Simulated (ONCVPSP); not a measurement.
## Before and after: ONCV potential for thorium (Th)

| Quantity | Value |
| --- | --- |
| Element | thorium (Th) |
| Generator | ONCVPSP 4.0.1 |
| Type | optimised norm-conserving Vanderbilt (ONCV) |
| Functional | LDA (Perdew-Zunger) |
| Relativity | scalar-relativistic |
| Frozen core | [Xe] 4f14 5d10 |
| Valence charge | 12 |
| Reference configuration | 6s2 6p6 6d2 7s1.75 7p0.25 |
| Partial waves | 6s+7s: rc 2.65 bohr, ncon 4, nbas 9, qcut 6 1/bohr, 2 projectors; 6p+7p: rc 3.50 bohr, ncon 4, nbas 7, qcut 4.3 1/bohr, 3 projectors, debl 0.6 Ha; 6d: rc 2.85 bohr, ncon 4, nbas 7, qcut 3.9 1/bohr, 3 projectors, debl 2.2 Ha; f scattering state at 0.41 Ha: rc 3.50 bohr, ncon 3, nbas 7, qcut 3.3 1/bohr, 2 projectors, debl 1.1 Ha |
| Local potential | polynomial inside 2.05 bohr (lpopt 5, dvloc0 0 Ha) |
| Core correction | none |

In the f channel the program set the typed energies aside and used -0.159, 0.941 Ha.

Change: local potential polynomial inside 2.05 bohr (lpopt 5, dvloc0 8.5 Ha).

Cutoffs: the cutoffs (Ha) at which the residual kinetic energy of the hardest occupied pseudo-wave falls to 1 and 0.1 mHa per electron; they do not see the model core or the augmentation charge, which bear on the density cutoff. Errors are all-electron minus pseudo energies relative to the spin-unpolarised reference configuration.

**Question.** Predict the effect on cutoff, ghosts and configuration errors.

**Answer.** The potential gets neither clearly harder nor softer (10 Ha and 12 Ha → 10 Ha and 12 Ha); the lowest positive-energy flag moves from s at 85.5 eV to s at 10.2 eV; the errors of the 4 common tests hardly move; the range in which the s phases agree widens (upper end 2.8 → 4.0); the range in which the p phases agree widens (upper end 2.3 → at the end of the scan); neither file shows a bound ghost.

```csv
quantity,base,changed
"cutoff, loose",10 Ha,10 Ha
"cutoff, tight",12 Ha,12 Ha
bound ghosts,none,none
GHOST(+) flags under 300 eV,s at 85.5 eV,s at 10.2 eV
"error for 6s2 6p6 6d2 7s2 7p0, meV [ΔE -0.81 eV]",+0.1,+0.1
"error for 6s2 6p6 6d2 7s1 7p0, meV [ΔE 6.28 eV]",-2.4,-2.5
"error for 6s2 6p6 6d2 7s0 7p0, meV [ΔE 18.76 eV]",-7.5,-7.8
"error for 6s2 6p6 6d2 7s0 7p1, meV [ΔE 10.39 eV]",-2.6,-2.9
s: phases at 2.69 bohr within 0.05 rad from the reference energy up to (Ha; the scan ends near 5),2.8,4.0
p: phases at 3.56 bohr within 0.05 rad from the reference energy up to (Ha; the scan ends near 5),2.3,to the end of the scan
d: phases at 2.89 bohr within 0.05 rad from the reference energy up to (Ha; the scan ends near 5),to the end of the scan,to the end of the scan
f: phases at 3.56 bohr within 0.05 rad from the reference energy up to (Ha; the scan ends near 5),1.8,0.2
```

Base: The cutoffs count occupied waves only; projector 2 of the f channel, the hardest unoccupied one, needs 30 Ha at the loose tolerance. Changed file: The cutoffs count occupied waves only; projector 2 of the f channel, the hardest unoccupied one, needs 30 Ha at the loose tolerance.

Cost: of two timed runs behind this, the shorter took 6.9 s of wall time and the longer 7.7 s, on one thread (processor not recorded).
